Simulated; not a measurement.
Calculated with an electronic-structure code (gas phase, PBE0-D4/def2-TZVP geometries, no zero-point term in ΔE). CCSD(T)/CBS adds triple-zeta CCSD(T) − MP2 to the extrapolated MP2 energy (def2 sets, frozen cores). This one scheme is used for every species. DFT in def2-TZVPP. One conformer a species, not always the lowest.

Consider the formal exchange of groups at the Si–F bond: `F[SiH](Cl)S[SiH2]Cl` + ethylene → `C=C[SiH](Cl)S[SiH2]Cl` + H–F.

**Question.** Is it downhill or uphill in electronic energy at CCSD(T)/CBS, and by how much? (Best estimate.)

**Answer.** The calculation gave: Uphill: ΔE = +28.7 kcal/mol.

**Question.** What do these levels give: PBE0-D4, ωB97M-V, B2PLYP, PBE, r2SCAN, HF/def2-TZVPP, SCS-MP2/def2-TZVPP, CCSD/def2-TZVPP, CCSD(T)/def2-TZVPP, HF/def2-QZVPP, MP2/def2-QZVPP, HF/CBS(def2)? (Estimate.)

**Answer.** The calculation gave: PBE0-D4 27.2, ωB97M-V 30.1, B2PLYP 32.1, PBE 29.5, r2SCAN 31.4, HF/def2-TZVPP 36.9, SCS-MP2/def2-TZVPP 29.8, CCSD/def2-TZVPP 30.3, CCSD(T)/def2-TZVPP 29.0, HF/def2-QZVPP 37.4, MP2/def2-QZVPP 27.6, HF/CBS(def2) 37.5 kcal/mol.

Largest T1 diagnostic among the species: 0.011.

The D4 term adds −3.9 kcal/mol with B3LYP and −2.3 kcal/mol with PBE0; it sums over pairs of atoms, weighted by their polarisabilities, and B3LYP, whose exchange is more repulsive, gets the larger term. In def2-TZVPP, CCSD(T) changes the Hartree–Fock value by −7.9 kcal/mol (the triples alone add −1.3 kcal/mol) and MP2 changes it by −9.3 kcal/mol.

B3LYP here is the variant with VWN-RPA as its local correlation; programs differ in this.

Wall-clock times of runs on species here (2 to 13 atoms): B97M-V/def2-TZVPP single point (2 runs), 0.45 to 1.6 s each on 2 threads; PBE0-D4/def2-TZVP relaxation (4 runs), 0.76 to 27 s each on 2 threads, plus one NVIDIA H100 GPU for 2 of the runs. The processor was AMD EPYC 7R13 (where recorded). Some hosts and some GPUs were shared, so the times are rough. The program was a development build.
